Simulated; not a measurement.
Species: the einsteinium ion Es3+. Configuration: [Rn] 5f10. Calculated with a radial shooting solver on a logarithmic mesh with Libxc functionals: Dirac Kohn-Sham, Slater X-alpha with alpha = 0.667, spin-unpolarised, spherical densities, finite nucleus; open shells fill j = l - 1/2 first; Fermi nuclear charge, rms radius 5.85 fm (estimated from 0.836 A^(1/3) + 0.57 fm).

Unscreened Slater integrals over Kohn-Sham orbitals (eV). Large and small components are both included.

\begin{tabular}{lr}
integral & value \\ \hline
F0(5f7/2,5f7/2) & 22.215 \\
F2(5f7/2,5f7/2) & 10.958 \\
F4(5f7/2,5f7/2) & 7.1346 \\
F6(5f7/2,5f7/2) & 5.2317 \\
F0(5f7/2,5f5/2) & 22.535 \\
F2(5f7/2,5f5/2) & 11.125 \\
F4(5f7/2,5f5/2) & 7.2485 \\
G2(5f7/2,5f5/2) & 11.107 \\
G4(5f7/2,5f5/2) & 7.2390 \\
G6(5f7/2,5f5/2) & 5.3108 \\
F0(5f7/2,6p3/2) & 16.983 \\
F2(5f7/2,6p3/2) & 7.2508 \\
G2(5f7/2,6p3/2) & 4.5280 \\
G4(5f7/2,6p3/2) & 3.3670 \\
F0(5f7/2,6p1/2) & 19.081 \\
G4(5f7/2,6p1/2) & 4.7258 \\
F0(5f5/2,5f5/2) & 22.870 \\
F2(5f5/2,5f5/2) & 11.309 \\
F4(5f5/2,5f5/2) & 7.3762 \\
F0(5f5/2,6p3/2) & 17.110 \\
F2(5f5/2,6p3/2) & 7.1717 \\
G2(5f5/2,6p3/2) & 4.3146 \\
G4(5f5/2,6p3/2) & 3.2334 \\
F0(5f5/2,6p1/2) & 19.264 \\
G2(5f5/2,6p1/2) & 6.3392 \\
F0(6p3/2,6p3/2) & 14.845 \\
F2(6p3/2,6p3/2) & 8.1287 \\
F0(6p3/2,6p1/2) & 15.943 \\
G2(6p3/2,6p1/2) & 7.9989 \\
F0(6p1/2,6p1/2) & 17.461 \\
\end{tabular}

Timing: the run behind this took 0.18 s (wall time) on one thread (processor not recorded).
